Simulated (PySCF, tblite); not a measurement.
Parent: `[CH3:1][CH2:2][n:3]1[cH:4][p:5][c:6]([N:7]([CH3:8])[CH3:9])[cH:10]1` with C1–C2–N3–C4 89°, C7H13N2P.

Structures optimised with GFN2-xTB, isolated species. One conformer each, not checked by frequencies here.

```tsv
coordinate of the parent	value
C1–C2	1.529 Å
C2–N3	1.440 Å
N3–C4	1.345 Å
C4–P5	1.718 Å
P5–C6	1.782 Å
C6–N7	1.387 Å
N7–C8	1.444 Å
N7–C9	1.442 Å
C6–C10	1.373 Å
N3–C10	1.362 Å
C1–C2–N3	111.3°
C2–N3–C4	123.6°
C2–N3–C10	123.0°
C4–N3–C10	113.2°
N3–C4–P5	114.2°
C4–P5–C6	88.4°
P5–C6–N7	123.8°
P5–C6–C10	110.7°
N7–C6–C10	125.5°
C6–N7–C8	117.0°
C6–N7–C9	115.8°
C8–N7–C9	115.0°
N3–C10–C6	113.5°
```

Q: How does the shared frame change in `[CH3:1][CH2:2][n:3]1[cH:4][p:5][c:6]([C:7]#[N:8])[cH:9]1` with C1–C2–N3–C4 87°, C6H7N2P? Atoms pair as C1 = C1, C2 = C2, N3 = N3, C4 = C4, P5 = P5, C6 = C6, C10 = C9 (parent first).

A: 
```csv
parent,relative,value in the relative,change
C1–C2,C1–C2,1.527 Å,-0.002
C2–N3,C2–N3,1.443 Å,+0.003
N3–C4,N3–C4,1.355 Å,+0.010
C4–P5,C4–P5,1.715 Å,-0.003
P5–C6,P5–C6,1.780 Å,-0.002
C6–C10,C6–C9,1.376 Å,+0.003
N3–C10,N3–C9,1.345 Å,-0.017
C1–C2–N3,C1–C2–N3,111.0°,-0.3
C2–N3–C4,C2–N3–C4,123.3°,-0.3
C2–N3–C10,C2–N3–C9,123.5°,+0.5
C4–N3–C10,C4–N3–C9,113.1°,-0.1
N3–C4–P5,N3–C4–P5,114.7°,+0.5
C4–P5–C6,C4–P5–C6,87.6°,-0.8
P5–C6–C10,P5–C6–C9,111.5°,+0.8
N3–C10–C6,N3–C9–C6,113.2°,-0.3
```

Of the parent's bonds, N3–C10 changes most (-0.017 Å). Bonds of the relative outside the shared frame: C6–C7 1.398, C7≡N8 1.148 Å. Point group C1 → C1.

Q: How does the shared frame change in `[CH3:1][CH2:2][n:3]1[cH:4][p:5][c:6]([C:7]([CH3:8])=[O:9])[cH:10]1` with C1–C2–N3–C4 88°, P5–C6–C7–C8 3°, C7H10NOP? Atoms pair as C1 = C1, C2 = C2, N3 = N3, C4 = C4, P5 = P5, C6 = C6, C10 = C10 (parent first).

A: 
```json
{"parent": "C1–C2", "relative": "C1–C2", "value in the relative": "1.527 Å", "change": "-0.002"}
{"parent": "C2–N3", "relative": "C2–N3", "value in the relative": "1.443 Å", "change": "+0.003"}
{"parent": "N3–C4", "relative": "N3–C4", "value in the relative": "1.357 Å", "change": "+0.012"}
{"parent": "C4–P5", "relative": "C4–P5", "value in the relative": "1.712 Å", "change": "-0.006"}
{"parent": "P5–C6", "relative": "P5–C6", "value in the relative": "1.776 Å", "change": "-0.006"}
{"parent": "C6–C10", "relative": "C6–C10", "value in the relative": "1.378 Å", "change": "+0.005"}
{"parent": "N3–C10", "relative": "N3–C10", "value in the relative": "1.341 Å", "change": "-0.021"}
{"parent": "C1–C2–N3", "relative": "C1–C2–N3", "value in the relative": "111.2°", "change": "-0.1"}
{"parent": "C2–N3–C4", "relative": "C2–N3–C4", "value in the relative": "123.2°", "change": "-0.4"}
{"parent": "C2–N3–C10", "relative": "C2–N3–C10", "value in the relative": "123.7°", "change": "+0.7"}
{"parent": "C4–N3–C10", "relative": "C4–N3–C10", "value in the relative": "113.0°", "change": "-0.2"}
{"parent": "N3–C4–P5", "relative": "N3–C4–P5", "value in the relative": "114.3°", "change": "+0.1"}
{"parent": "C4–P5–C6", "relative": "C4–P5–C6", "value in the relative": "88.1°", "change": "-0.3"}
{"parent": "P5–C6–C10", "relative": "P5–C6–C10", "value in the relative": "110.8°", "change": "+0.1"}
{"parent": "N3–C10–C6", "relative": "N3–C10–C6", "value in the relative": "113.7°", "change": "+0.2"}
```

Of the parent's bonds, N3–C10 changes most (-0.021 Å). Bonds of the relative outside the shared frame: C6–C7 1.461, C7–C8 1.509, C7=O9 1.214 Å. Point group C1 → C1.

Q: How does the shared frame change in `[CH3:1][CH2:2][c:3]1[cH:4][n:5]([CH2:6][CH3:7])[cH:8][p:9]1` with C1–C2–C3–C4 -92°, C4–N5–C6–C7 88°, C7H12NP? Atoms pair as C1 = C7, C2 = C6, N3 = N5, C4 = C8, P5 = P9, C6 = C3, C10 = C4 (parent first).

A: 
```
   parent  relative  value in the relative  change
    C1–C2     C7–C6                1.528 Å  -0.001
    C2–N3     C6–N5                1.441 Å  +0.001
    N3–C4     N5–C8                1.351 Å  +0.006
    C4–P5     C8–P9                1.715 Å  -0.003
    P5–C6     P9–C3                1.771 Å  -0.011
   C6–C10     C3–C4                1.365 Å  -0.008
   N3–C10     N5–C4                1.356 Å  -0.006
 C1–C2–N3  C7–C6–N5                 111.3°     0.0
 C2–N3–C4  C6–N5–C8                 123.5°    -0.1
C2–N3–C10  C6–N5–C4                 123.7°    +0.7
C4–N3–C10  C8–N5–C4                 112.7°    -0.5
 N3–C4–P5  N5–C8–P9                 114.2°     0.0
 C4–P5–C6  C8–P9–C3                  88.3°    -0.1
P5–C6–C10  P9–C3–C4                 111.0°    +0.3
N3–C10–C6  N5–C4–C3                 113.9°    +0.4
```

Of the parent's bonds, P5–C6 changes most (-0.011 Å). Bonds of the relative outside the shared frame: C1–C2 1.529, C2–C3 1.497 Å. Point group C1 → C1.

Q: How does the shared frame change in `[CH:1]#[C:2][c:3]1[cH:4][n:5]([CH2:6][CH3:7])[cH:8][p:9]1` with C4–N5–C6–C7 -88°, C7H8NP? Atoms pair as C1 = C7, C2 = C6, N3 = N5, C4 = C8, P5 = P9, C6 = C3, C10 = C4 (parent first).

A: 
```csv
parent,relative,value in the relative,change
C1–C2,C7–C6,1.528 Å,-0.001
C2–N3,C6–N5,1.442 Å,+0.002
N3–C4,N5–C8,1.353 Å,+0.008
C4–P5,C8–P9,1.716 Å,-0.002
P5–C6,P9–C3,1.779 Å,-0.003
C6–C10,C3–C4,1.373 Å,0.000
N3–C10,N5–C4,1.351 Å,-0.011
C1–C2–N3,C7–C6–N5,111.2°,-0.1
C2–N3–C4,C6–N5–C8,123.4°,-0.2
C2–N3–C10,C6–N5–C4,123.5°,+0.5
C4–N3–C10,C8–N5–C4,112.9°,-0.3
N3–C4–P5,N5–C8–P9,114.6°,+0.4
C4–P5–C6,C8–P9–C3,87.8°,-0.6
P5–C6–C10,P9–C3–C4,111.2°,+0.5
N3–C10–C6,N5–C4–C3,113.5°,0.0
```

Of the parent's bonds, N3–C10 changes most (-0.011 Å). Bonds of the relative outside the shared frame: C1≡C2 1.202, C2–C3 1.404 Å. Point group C1 → C1.

Q: How does the shared frame change in `[CH3:1][CH2:2][n:3]1[cH:4][p:5][c:6]([C:7]([F:8])([F:9])[F:10])[cH:11]1` with C1–C2–N3–C4 -87°, C6H7F3NP? Atoms pair as C1 = C1, C2 = C2, N3 = N3, C4 = C4, P5 = P5, C6 = C6, C10 = C11 (parent first).

A: 
| parent | relative | value in the relative | change |
| --- | --- | --- | --- |
| C1–C2 | C1–C2 | 1.527 Å | -0.002 |
| C2–N3 | C2–N3 | 1.444 Å | +0.004 |
| N3–C4 | N3–C4 | 1.353 Å | +0.008 |
| C4–P5 | C4–P5 | 1.717 Å | -0.001 |
| P5–C6 | P5–C6 | 1.767 Å | -0.015 |
| C6–C10 | C6–C11 | 1.371 Å | -0.002 |
| N3–C10 | N3–C11 | 1.345 Å | -0.017 |
| C1–C2–N3 | C1–C2–N3 | 111.2° | -0.1 |
| C2–N3–C4 | C2–N3–C4 | 123.3° | -0.3 |
| C2–N3–C10 | C2–N3–C11 | 123.6° | +0.6 |
| C4–N3–C10 | C4–N3–C11 | 113.0° | -0.2 |
| N3–C4–P5 | N3–C4–P5 | 114.8° | +0.6 |
| C4–P5–C6 | C4–P5–C6 | 87.1° | -1.3 |
| P5–C6–C10 | P5–C6–C11 | 112.5° | +1.8 |
| N3–C10–C6 | N3–C11–C6 | 112.6° | -0.9 |

Of the parent's bonds, N3–C10 changes most (-0.017 Å). Bonds of the relative outside the shared frame: C6–C7 1.478, C7–F8 1.341, C7–F9 1.349, C7–F10 1.352 Å. Point group C1 → C1.

All values are computed, not measured.
